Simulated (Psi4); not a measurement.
Here is a job for Psi4.
```
memory 2 GB

molecule mol {
0 3
  S     0.000000    0.000000    0.000000
}

set basis def2-svp
set reference uhf

energy('scf')
print_variables()
```

Q: What does this run give for the total energy, number of basis functions, dipole moment, <S^2>?

A: 
The total energy is -397.366383 Ha and the number of basis functions is 18. The dipole moment is 0.00 D and the <S^2> is 2.006.

These values belong to the state on which the SCF converged, which isn't shown to be the lowest.
